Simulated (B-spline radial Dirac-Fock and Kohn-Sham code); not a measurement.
Model: Dirac-Fock (average of configuration) total-energy differences with a finite nucleus, the Breit interaction including its frequency dependence, and self-energy and vacuum-polarisation corrections. Program: a B-spline atomic structure program. Free atoms and ions in their tabulated ground configurations, energies from the vacuum level.

Q: Order these levels by binding energy, lowest first.
A. Ts 5d5/2
B. Tc²⁺ 3p1/2
C. Eu⁶⁺ 4s
D. In⁷⁺ 4p1/2
E. Bi⁷⁺ 4f5/2
F. Ac⁷⁺ 4f7/2

A: D (207.5 eV), E (269.1 eV), A (379.4 eV), F (398.2 eV), C (469.3 eV), B (479.4 eV).

Q: Order these levels by binding energy, lowest first.
A. W⁵⁺ 4d3/2
B. Mo³⁺ 3s
C. Pu 5p3/2
D. Ru 3s
E. P⁵⁺ 2s
F. Pa³⁺ 4f5/2

A: C (226.7 eV), E (277.6 eV), A (331.0 eV), F (396.5 eV), B (552.1 eV), D (596.7 eV).

Q: Order these levels by binding energy, lowest first.
A. Pt⁺ 2p1/2
B. Hg⁷⁺ 2s
C. Gd⁷⁺ 2s
D. Sg³⁺ 3p3/2
E. Eu⁴⁺ 2p1/2
F. Er³⁺ 2p1/2

A: D (6395.8 eV), E (7679.7 eV), C (8500.1 eV), F (9301.0 eV), A (13290.0 eV), B (14972.2 eV).

Values without a named source are computed, but for edge energies of neutral atoms, which are taken from tables.
